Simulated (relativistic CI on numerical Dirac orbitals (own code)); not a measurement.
What each ingredient does to the levels of Cm⁸⁹⁺

Base calculation: Dirac-Coulomb-Breit CI, KLI orbitals optimised for each configuration, model QED, unscaled Slater integrals.

Configuration list (outside the closed core 1s2): 2s2.2p3, 2s.2p4, 2p5, 2s2.2p2.3s, 2s2.2p2.3p, 2p4.3s, 2s2.2p2.3d, 2p4.3p, 2p4.3d, 2s.2p3.3s, 2s.2p3.3p, 2s.2p3.3d, 2s2.2p2.4s, 2s2.2p2.4p, 2s2.2p2.4d, 2s2.2p2.4f, 2s2.2p.3s2, 2s2.2p.3s.3p, 2s2.2p.3s.3d, 2s2.2p2.5s, 2s2.2p.3p2, 2s2.2p2.5p, 2s2.2p2.5d, 2s2.2p2.5f, 2s2.2p2.5g, 2s2.2p.3p.3d, 2s.2p3.4s, 2s.2p3.4p, 2s.2p2.3s2, 2s2.2p.3d2, 2s.2p3.4d, 2s.2p3.4f, 2s.2p2.3s.3p, 2s.2p2.3s.3d, 2s.2p2.3p2, 2s.2p2.3p.3d. Levels of other configurations are missing.

Variants: (1) P86 correlation estimate; (2) one mean potential for all configurations. Shifts of the energy above 2s2.2p3 2P°_3/2, in eV, for the lowest level and the first level of each name with at least 55 % of one term (blank where a level changes its place among those of its configuration and J or its character, or is not in the variant):

```csv
Level,Base,Δ(1),Δ(2)
2s2.2p3 2P°_3/2,0.0,0.0,0.0
2s2.2p3 4S°_3/2,4885.6,0.0,+0.2
2s2.2p3 2D°_5/2,4905.5,0.0,+0.2
2s2.2p3 2P°_1/2,4990.3,0.0,+0.2
2s.2p4 4P_5/2,5426.5,-0.1,+0.5
2s.2p4 2S_1/2,5584.1,-0.1,+0.5
2s.2p4 4P_3/2,10361.0,-0.1,+0.5
2s.2p4 2D_5/2,10404.2,-0.1,+0.5
2s.2p4 2P_1/2,10514.4,-0.1,+0.5
2s.2p4 2D_3/2,10516.9,-0.1,+0.5
2p5 2P°_3/2,11114.1,-0.2,+1.1
2p5 2P°_1/2,16051.3,-0.2,+0.9
2s2.2p2.3s 4P_3/2,19515.2,+1.3,-1.7
2s2.2p2.3s 2P_1/2,19529.9,+1.3,-1.8
2s2.2p2.3s 2D_5/2,19532.2,+1.3,-1.7
2s2.2p2.3s 2D_3/2,19543.5,+1.3,-1.8
2s2.2p2.3p 2F°_7/2,21134.5,+1.3,-1.2
2s2.2p2.3p 2D°_5/2,21177.8,+1.3,-1.2
2s2.2p2.3d 4D_1/2,21274.8,+1.2,-1.8
2s2.2p2.3d 2G_7/2,21277.8,+1.2,-1.6
2s2.2p2.3d 2G_9/2,21600.4,+1.2,-1.6
2s2.2p2.3d 2F_7/2,21636.5,+1.2,-1.7
```

At this charge energies of transitions that change n are usually good to better than 1 %, and those within a shell (Δn = 0) to a few per cent.

Ionisation energy from the two ground configurations alone: base 29125.6 eV. The NIST ASD value (theoretical) is 29100 eV.

LS names give the leading component of a level, which can be under half, so a name can repeat, a term be missing and a line seem to break the LS rules.

Run times: 3 timed runs behind this needed 1.6 to 1.9 s of wall time each, on one thread (processor not recorded).
